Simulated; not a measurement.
Results of a calculation; reference values are marked as such.
Species: Am LXVII. Configuration: [Ar] 3d10 4s1. Level of theory: non-relativistic Kohn-Sham, LB94 model potential, spin-polarised, spherical densities, point nucleus; open shells are filled with parallel spins first (spin-orbit coupling, left out, can overturn this in heavy ions); relativity is left out, which matters for an element this heavy (a radial shooting solver on a logarithmic mesh with Libxc functionals).

Unscreened Slater integrals over Kohn-Sham orbitals (hartree). They are taken over the spin-up orbitals.

| integral | value |
|---|---|
| F0(4s,4s) | 2.9447 |
| F0(4s,3d) | 3.7236 |
| G2(4s,3d) | 0.33814 |
| F0(4s,3p) | 3.6286 |
| G1(4s,3p) | 0.38305 |
| F0(4s,3s) | 3.5853 |
| G0(4s,3s) | 0.28746 |
| F0(3d,3d) | 6.8861 |
| F2(3d,3d) | 3.5653 |
| F4(3d,3d) | 2.3074 |
| F0(3d,3p) | 6.2645 |
| F2(3d,3p) | 2.9876 |
| G1(3d,3p) | 3.0778 |
| G3(3d,3p) | 2.0865 |
| F0(3d,3s) | 6.0398 |
| G2(3d,3s) | 2.1623 |
| F0(3p,3p) | 5.9013 |
| F2(3p,3p) | 2.9783 |
| F0(3p,3s) | 5.7167 |
| G1(3p,3s) | 3.6425 |
| F0(3s,3s) | 5.5680 |

Run time: the run behind this took 0.12 s of wall time on one thread (processor not recorded).
